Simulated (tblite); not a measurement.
Species: C₄H₉ClSSi₂.
SMILES with atom numbers: `[Cl:1][Si@:2]1([CH:3]2[CH2:4][CH2:5]2)[SiH2:6][CH2:7][S:8]1` (hydrogens: H9 on C3; H10, H11 on C4; H12, H13 on C5; H14, H15 on Si6; H16, H17 on C7)

Computed geometry: GFN2-xTB, gas phase.

Task: List the bond lengths, angles and torsions at this level.

Result: 
```
   bond  length (pm)
Cl1–Si2        203.8
 Si2–C3        189.0
  C3–C4        150.5
  C4–C5        148.9
Si2–Si6        233.1
 Si6–C7        192.8
  C7–S8        184.5
 Si2–S8        219.3
  C3–C5        150.7
  C3–H9        108.4
 C4–H10        108.0
 C4–H11        108.0
 C5–H12        108.0
 C5–H13        108.0
Si6–H14        146.6
Si6–H15        146.4
 C7–H16        108.8
 C7–H17        108.8
```

A selection of angles:
```
      angle  degrees
 Cl1–Si2–C3    106.3
Cl1–Si2–Si6    121.2
 Cl1–Si2–S8    112.9
 C3–Si2–Si6    121.3
  C3–Si2–S8    110.3
 Si6–Si2–S8     82.3
  Si2–C3–C4    119.8
  Si2–C3–C5    120.7
  Si2–C3–H9    114.8
   C4–C3–C5     59.3
   C4–C3–H9    115.6
   C5–C3–H9    115.6
   C3–C4–C5     60.4
  C3–C4–H10    118.1
  C3–C4–H11    118.0
  C5–C4–H10    118.8
  C5–C4–H11    118.0
 H10–C4–H11    113.7
  C4–C5–H12    118.0
  C4–C5–H13    118.8
   C3–C5–C4     60.3
  C3–C5–H12    117.8
  C3–C5–H13    118.0
 H12–C5–H13    113.9
 Si2–Si6–C7     83.7
Si2–Si6–H14    118.1
Si2–Si6–H15    121.2
 C7–Si6–H14    110.6
 C7–Si6–H15    110.9
H14–Si6–H15    109.2
  Si6–C7–S8    104.3
 Si6–C7–H16    115.0
 Si6–C7–H17    114.7
  S8–C7–H16    107.4
  S8–C7–H17    107.4
 H16–C7–H17    107.5
  Si2–S8–C7     89.7
```

Dihedral angles: Cl1–Si2–C3–C4 179° (antiperiplanar); Si2–C3–C4–C5 -110° (anticlinal); Cl1–Si2–Si6–C7 -112° (anticlinal); Si2–Si6–C7–S8 0° (synperiplanar); Si6–C7–S8–Si2 0° (synperiplanar); Cl1–Si2–S8–C7 121° (anticlinal); Si2–C3–C5–C4 109° (anticlinal).

The 2 C–Si bonds span 1.890 Å (Si2–C3, drawn single) to 1.928 Å (Si6–C7, drawn single), a spread of 0.038 Å. The 3-membered ring C3–C4–C5 has internal angles of 59.3° to 60.4°. Of the pairs four or more bonds apart, S8···H12 is among the closest relative to their van der Waals radii: 2.90 Å, 97 % of the sum of Bondi's values. Si2 (chlorine-bound silicon) has angles from 82.3° to 121.3°. Si6 (SiH2 silicon) has angles from 83.7° to 121.2°. The 4-membered ring Si2–Si6–C7–S8 has internal angles of 82.3° to 104.3°; it is planar, 0.00 Å rms from its mean plane, widest ring torsion 0°.

Point group: C1 (no symmetry element, even within 0.4 Å). Its GFN2-xTB frequencies are all real (lowest 25 cm⁻¹). The numbers are those of one conformer. 3 starts were optimised and ended at 0.00, 0.10 and 0.15 kcal/mol (GFN2-xTB); the lowest of these is shown.

Wall-clock times with 17 atoms in the input: GFN2-xTB harmonic vibrations run, 3.5 s; GFN2-xTB geometry optimisation, 6.7 s. They ran on one thread of Intel Xeon at 2.5 GHz. The times give a sense of scale, and aren't a controlled comparison. The hosts were shared, so the times are rough.
